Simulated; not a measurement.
**Ligand exchange: C2H5Br + LiSH → C2H6S + LiBr**

Species: C2H5Br (bromoethane) `CCBr`, singlet; LiSH `[Li][SH]`, singlet; C2H6S (ethanethiol) `CCS`, singlet; LiBr, singlet. The partners trade Br for SH: C–Br and Li–SH bonds give way to C–SH and Li–Br.

Shapes, held fixed at every level: PBE0-D4/def2-TZVP. Flexible molecules stand in one conformer, not always the lowest. Programs: an electronic-structure code. The zero-point and thermal change to 298 K, harmonic and unscaled (PBE0-D4/def2-TZVP), is +3.8 kJ/mol.

```tsv
level	kind	ΔH(298 K) (kJ/mol)	less CCSD(T)/def2-TZVPP	core time (sum over the molecules)
HF/def2-TZVPP	Hartree–Fock	-106.3	-16.4	–
SPW92/def2-TZVPP	LDA	-90.7	-0.8	7.8 s
r2SCAN-D4/def2-TZVPP	meta-GGA	-94.0	-4.1	25 s
B3LYP-D4/def2-TZVPP	global hybrid	-93.0	-3.1	19 s
PBE0-D4/def2-TZVPP	global hybrid	-94.4	-4.5	15 s
B2PLYP/def2-TZVPP	double hybrid	-92.8	-2.9	24 s
MP2/def2-TZVPP	perturbation theory	-91.2	-1.3	–
CCSD(T)/def2-TZVPP	coupled cluster or CI	-89.9	0.0	1.9 min
```

The highest level, CCSD(T)/def2-TZVPP, gives ΔH(298 K) = -89.9 kJ/mol; the levels span -106.3 to -89.9. The column of differences is taken from that level and isn't an error. No measured value is set beside it here. Relativity is left out for Br unless named. Correlated rows may include outer-core shells of Br, Li, which these sets cover unevenly. Core time is wall time times threads, on shared x86 and Arm servers, and rough.

Time and hardware: 22 timed runs behind this (inputs of 2 to 9 atoms) took 0.25 to 60 s of wall time each (median 2.3 s), on 2 to 4 threads of AMD EPYC 7R13 or Intel Xeon Platinum 8259CL (where recorded). Of these: PBE0-D4/def2-TZVPP single point (3 runs), 0.4 to 3.2 s each; PBE0-D4/def2-TZVP vibrational analysis (4 runs), 4 to 60 s each. This isn't a like-for-like benchmark. Some hosts were shared, and the program was a development build.
